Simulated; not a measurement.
Geometry optimisation, RKS B3LYP-D4/def2-SVP.

input.yaml

```yaml
crystal:
  periodic: [false, false, false]
  atoms:
    - { symbol: "N", position_ang: [-0.5222, 1.139, -0.0423] }
    - { symbol: C, position_ang: [0.3786, 0.0923, 0.0882] }
    - { symbol: O, position_ang: [0.2886, -0.4469, 1.3716] }
    - { symbol: Al, position_ang: [-0.3424, -1.6387, 0.1676] }
    - { symbol: H, position_ang: [-0.6355, 1.3948, -1.0917] }
    - { symbol: H, position_ang: [-0.1556, 2.0413, 0.405] }
    - { symbol: H, position_ang: [1.4528, 0.3138, -0.2207] }
    - { symbol: H, position_ang: [-0.3721, -2.9527, -0.7336] }
basis:
  gaussian: { orbitals: def2-SVP }
hamiltonian:
  xc: b3lyp
  dispersion: d4
relax:
  f_tol: 0.015
  max_steps: 40
```

Command:

```bash
$ dft run input.yaml --threads 1 --pin off --max-ram 2048MiB --backend cpu --events-out ev --progress --plain --runs-dir out
```

Question: Where does it end, and by what steps?

Answer: It did not converge within its limit. After 39 steps the energy has fallen by 1.355 eV; Al4 moved furthest, 1.43 Å. Parted: C2–Al4.

| step | energy less start (eV) | largest force component (eV/Å) | accepted |
| --- | --- | --- | --- |
| 0 | 0.0000 | 3.783 | yes |
| 2 | -0.8593 | 0.391 | yes |
| 4 | -0.8783 | 0.097 | yes |
| 6 | -0.8813 | 0.181 | yes |
| 8 | -0.8844 | 0.277 | yes |
| 10 | -0.8975 | 0.163 | yes |
| 12 | -0.8984 | 0.228 | yes |
| 14 | -0.9033 | 0.115 | yes |
| 16 | -0.9042 | 0.196 | yes |
| 18 | -0.9052 | 0.166 | yes |
| 20 | -0.9060 | 0.027 | yes |
| 22 | -0.9073 | 0.093 | yes |
| 24 | -0.9102 | 0.119 | yes |
| 26 | -0.9176 | 0.393 | yes |
| 28 | -0.9285 | 0.394 | yes |
| 30 | -0.9449 | 0.256 | yes |
| 32 | -0.9507 | 0.190 | yes |
| 34 | -0.9779 | 0.912 | yes |
| 36 | -1.0923 | 0.851 | yes |
| 38 | -1.2598 | 0.711 | yes |
| 39 | -1.3550 | 0.286 | yes |

```xyz
8
Properties=species:S:1:pos:R:3
N -0.329 1.484 -0.022
C 0.380 0.396 0.303
O -0.132 -0.693 0.579
Al 0.730 -2.466 -0.287
H -1.339 1.414 -0.139
H 0.136 2.340 -0.318
H 1.491 0.535 0.281
H -0.846 -3.068 -0.454
```

The run took 120 s on 1 CPU thread of a shared host.
